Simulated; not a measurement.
Consider the formal exchange of groups at the Si–Ge bond: `[F][GeH2][SiH2]S` + `OC1=CC1` → `S[SiH2]C1=CC1` + `[OH][GeH2][F]`.

Program: an electronic-structure code. Geometries: PBE0-D4/def2-TZVP. ΔE: electronic, gas phase. CBS: MP2 limit from def2 TZ/QZ plus the TZ coupled-cluster correction, frozen cores. Functionals use def2-TZVPP. For Ge outer-core shells are correlated without core-valence functions, which leaves a few kJ/mol of doubt a bond. Scalar relativity is left out up to krypton. One conformer a species, not always the lowest.

`[F][GeH2][SiH2]S`:

```xyz
9

F    -2.273   -0.708   -0.663
Ge   -0.642   -0.355   -1.184
Si    0.717   -0.301    0.780
S     0.170    1.315    2.066
H    -0.281   -1.469   -2.186
H    -0.724    1.005   -1.904
H     2.144   -0.227    0.364
H     0.498   -1.530    1.581
H     0.392    2.270    1.146
```

`OC1=CC1`:

Z-matrix (Å, degrees):
```
C
C 1 1.475
C 1 1.528 2 50.7
H 1 1.094 2 120.0 3 105.2
H 1 1.094 2 120.0 3 -105.3
O 2 1.327 1 144.6 3 -180.0
H 3 1.074 1 144.3 2 -180.0
H 6 0.962 2 108.6 1 -0.0
```

`S[SiH2]C1=CC1`:

```xyz
11

S    -1.595    0.211   -2.256
Si   -1.290    0.745   -0.209
C     0.250    0.002    0.441
C     1.449    0.103    0.925
C     1.011   -1.291    0.694
H    -0.494    0.846   -2.692
H    -2.469    0.184    0.494
H    -1.233    2.218   -0.039
H     2.246    0.746    1.263
H     1.403   -1.847   -0.157
H     0.722   -1.916    1.537
```

`[OH][GeH2][F]`:

Cartesian coordinates in Å:
```
O -0.781 0.867 0.732
Ge 0.398 -0.156 -0.083
F -0.258 -1.764 -0.151
H -1.592 0.990 0.233
H 0.603 0.254 -1.548
H 1.630 -0.191 0.817
```

| level | ΔE (kcal/mol) |
| --- | --- |
| ωB97M-V | -29.4 |
| PBE0 | -24.7 |
| HF/def2-TZVPP | -33.0 |
| MP2/CBS(def2) | -34.3 |

What does CCSD(T)/CBS give? (An estimate is asked.)

The program gave: -31.3 kcal/mol. The listed levels differ from it by 1.9, 6.6, -1.7, -3.0 kcal/mol.

Largest T1 diagnostic among the species: 0.012.

From PBE to PBE0 (25 % exact exchange), in def2-TZVPP and without D4, ΔE moves by −1.9 kcal/mol.

CCSD(T)/CBS has its own doubt, a few kJ/mol and more with outer-core shells, so smaller differences from it don't rank the levels.

Wall times of runs on species here (6 to 11 atoms): PBE0-D4/def2-TZVPP single point (4 runs), 1.1 to 2.6 s each on 2 to 4 threads; B97M-V/def2-TZVPP single point (2 runs), 3.7 to 6 s each on 2 threads; wB97M-V/def2-TZVPP single point (4 runs), 3.7 to 9 s each on 2 to 4 threads; PBE0-D4/def2-TZVP relaxation (4 runs), 11 to 35 s each on 2 to 4 threads; CCSD(T)/def2-TZVPP single point (4 runs), 2.6 s to 1.7 min each on 2 to 4 threads, plus one NVIDIA H100 GPU for one of the runs; PBE0-D4/def2-TZVP vibrational analysis (2 runs), 44 to 63 s each on 2 threads. They ran on various AMD EPYC and Arm Neoverse processors. The hosts and some GPUs were shared, so the times are rough. The program was a development build.
